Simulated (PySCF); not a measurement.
# Bonding in `CO[SiH2]O[SiH2]C(=O)O[SiH3]`

Compound: C2H10O4Si3.
Numbering: `[CH3:1][O:2][SiH2:3][O:4][SiH2:5][C:6](=[O:7])[O:8][SiH3:9]` (hydrogens: H10, H11, H12 on C1; H13, H14 on Si3; H15, H16 on Si5; H17, H18, H19 on Si9)

Structure used (GFN2-xTB), in Å, numbered top down from 1:
```
atom  x, y, z in Å
C1    -3.952    0.045    0.493
O2    -2.803    0.331   -0.240
Si3   -1.260    0.123    0.185
O4    -0.511    0.641   -1.156
Si5    0.803    0.953   -2.026
C6     2.313    0.474   -0.947
O7     3.475    0.575   -1.258
O8     1.959    0.000    0.247
Si9    3.068   -0.465    1.393
H10   -4.068   -1.034    0.623
H11   -3.914    0.510    1.481
H12   -4.810    0.434   -0.056
H13   -0.889    0.983    1.306
H14   -0.934   -1.283    0.407
H15    0.839    2.386   -2.300
H16    0.768    0.113   -3.219
H17    3.875   -1.563    0.872
H18    3.894    0.683    1.750
H19    2.137   -0.868    2.438
```

Bond orders from the PBE0/pcSseg-1 density (PySCF). Isolated species at its GFN2-xTB geometry (one conformer only).

Problem. Where do the orders between heavy atoms depart from those drawn in the SMILES?

Solution. The largest departure is 0.225, at Si5–C6 (drawn single, 0.775). Drawn single, order below 0.88: Si5–C6 (0.775) and O8–Si9 (0.810).

Problem. Give the Mayer order of every bond, beside its length.

Solution. 
```csv
bond,drawn as,length (Å),Mayer order
C1–O2,single,1.393,0.900
O2–Si3,single,1.614,1.018
Si3–O4,single,1.621,0.910
O4–Si5,single,1.606,0.993
Si5–C6,single,1.917,0.775
C6–O7,double,1.207,1.897
C6–O8,single,1.333,1.038
O8–Si9,single,1.661,0.810
C1–H10,single,1.093,0.967
C1–H11,single,1.093,0.965
C1–H12,single,1.090,0.970
Si3–H13,single,1.460,0.895
Si3–H14,single,1.460,0.894
Si5–H15,single,1.460,0.932
Si5–H16,single,1.460,0.932
Si9–H17,single,1.459,0.939
Si9–H18,single,1.459,0.939
Si9–H19,single,1.456,0.938
```

By pair of heavy elements: C–O: lowest C1–O2 (0.900, 1.393 Å), highest C6–O7 (1.897, 1.207 Å). O–Si: lowest O8–Si9 (0.810, 1.661 Å), highest O2–Si3 (1.018, 1.614 Å); in 1 of the 6 pairs the longer bond (by over 0.003 Å) has the higher order (by 0.02 or more).

Problem. Sum the orders of all bonds at each heavy atom with more than one neighbour and set the sums beside the valence in the SMILES.

Solution. C1 3.802 (drawn 4), O2 1.918 (drawn 2), Si3 3.717 (drawn 4), O4 1.903 (drawn 2), Si5 3.632 (drawn 4), C6 3.710 (drawn 4), O8 1.848 (drawn 2), Si9 3.626 (drawn 4). Orders between atoms that aren't bonded are not in these sums.

Mayer orders depend on the basis set.

The run behind these numbers computed NMR shieldings as well. The run took 2.8 min (with the writing of density and orbital grids) on one thread, Intel Xeon at 2.50 GHz (x86_64), no GPU (shared host), and the process peaked at 0.99 GiB of memory.
